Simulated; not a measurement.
Consider the ligand exchange at a Zn–C bond: `CC[CH2][ZnH]` + `CNC` → `C[N](C)[ZnH]` + `CCC`.

Isolated molecules relaxed with PBE0-D4/def2-TZVP; ΔE leaves out vibrations. CCSD(T)/CBS adds triple-zeta CCSD(T) − MP2 to the extrapolated MP2 energy (def2 sets, frozen cores). Scalar relativity is left out up to krypton. Each species was taken in one conformer, which may not be the lowest.

| level | ΔE (kJ/mol) |
| --- | --- |
| SCS-MP2/def2-TZVPP | -44.8 |
| CCSD/def2-TZVPP | -42.1 |

(1) What does CCSD(T)/CBS give? (Best estimate.)

Largest T1 diagnostic among the species: 0.015.

## Answers

(1) Computed: -41.5 kJ/mol. The listed levels differ from it by -3.3, -0.6 kJ/mol.

Wall-clock times of runs on species here: PBE0-D4/def2-TZVP vibrational analysis (3 runs), 67 s to 2 min each. They ran on 2 to 4 threads of Arm Neoverse V2 (where recorded). Some shared hosts; development build.
